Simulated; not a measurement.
Z-matrix (Å, degrees):
```
C
F 1 1.392
B 1 1.586 2 112.7
H 1 1.098 2 107.2 3 122.2
H 1 1.098 2 107.4 3 -123.5
C 3 1.558 1 120.9 2 6.5
N 3 1.396 1 118.2 2 -174.0
C 6 1.332 3 124.0 1 -150.5
H 6 1.088 3 118.3 1 25.5
H 7 1.006 3 122.4 1 -174.9
H 7 1.006 3 124.0 1 3.4
H 8 1.086 6 122.5 3 177.7
H 8 1.088 6 121.8 3 -0.7
```

Charge 0, multiplicity 1.

**Question.** List the ωB97M-V/def2-TZVPP orbital energies in eV. (Best estimate.)

**Answer.** The program gave: Occupied: -676.67, -394.63, -282.58, -281.49, -280.87, -187.41, -35.52, -27.19, -23.94, -21.91, -18.86, -17.11, -17.03, -15.83, -15.80, -15.10, -14.83, -13.58, -12.20, -11.86, -11.09, -10.74, -9.87. Lowest empty: 1.29, 2.05, 2.89, 3.23, 3.79, 3.85, 4.27, 4.56.

Wall-clock time of a run on this molecule (13 atoms): wB97M-V/def2-TZVPP single point, 13 s. It ran on 4 threads of Arm Neoverse V1. The host was shared, so the time is rough. The program was a development build.
